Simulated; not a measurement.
A trace of molecular dynamics of Cl₂H₃NOSi (8 atoms, charge 0, multiplicity 1).

Computed with RKS PBE-D4/def2-SVP.

```json
{
  "ensemble": "NVT, Langevin thermostat",
  "set temperature": "700 K",
  "friction": "0.02 /fs",
  "seed": "890253"
}
```

```json
{"time (fs)": "0.0", "T (K)": "612", "potential energy less start (eV)": "0.000"}
{"time (fs)": "6.0", "T (K)": "489", "potential energy less start (eV)": "1.230"}
{"time (fs)": "12.0", "T (K)": "13119", "potential energy less start (eV)": "5.227"}
{"time (fs)": "18.0", "T (K)": "150248", "potential energy less start (eV)": "16.494"}
{"time (fs)": "24.0", "T (K)": "153258", "potential energy less start (eV)": "19.150"}
{"time (fs)": "30.0", "T (K)": "121139", "potential energy less start (eV)": "20.101"}
{"time (fs)": "36.0", "T (K)": "92625", "potential energy less start (eV)": "20.145"}
{"time (fs)": "42.0", "T (K)": "72242", "potential energy less start (eV)": "21.241"}
{"time (fs)": "48.0", "T (K)": "58031", "potential energy less start (eV)": "21.198"}
{"time (fs)": "54.0", "T (K)": "47444", "potential energy less start (eV)": "20.709"}
{"time (fs)": "60.0", "T (K)": "36483", "potential energy less start (eV)": "21.022"}
{"time (fs)": "66.0", "T (K)": "30147", "potential energy less start (eV)": "20.613"}
{"time (fs)": "72.0", "T (K)": "23503", "potential energy less start (eV)": "21.288"}
{"time (fs)": "78.0", "T (K)": "19229", "potential energy less start (eV)": "21.066"}
{"time (fs)": "84.0", "T (K)": "16075", "potential energy less start (eV)": "20.754"}
{"time (fs)": "90.0", "T (K)": "12740", "potential energy less start (eV)": "21.281"}
{"time (fs)": "96.0", "T (K)": "10539", "potential energy less start (eV)": "20.874"}
{"time (fs)": "102.0", "T (K)": "8713", "potential energy less start (eV)": "21.035"}
{"time (fs)": "108.0", "T (K)": "6923", "potential energy less start (eV)": "21.185"}
{"time (fs)": "114.0", "T (K)": "5808", "potential energy less start (eV)": "20.997"}
{"time (fs)": "120.0", "T (K)": "4696", "potential energy less start (eV)": "21.099"}
```

Task: Is this trajectory sound?

Result: The temperature shot up to 150000 K, far beyond the bath's, so the integration failed: the time step of 3 fs is too long for the fastest motions that this run met, and the later frames carry no physical meaning.

Time of the run: 4 min on 2 threads of Arm Neoverse V1, on a shared host, peak memory 0.18 GiB.
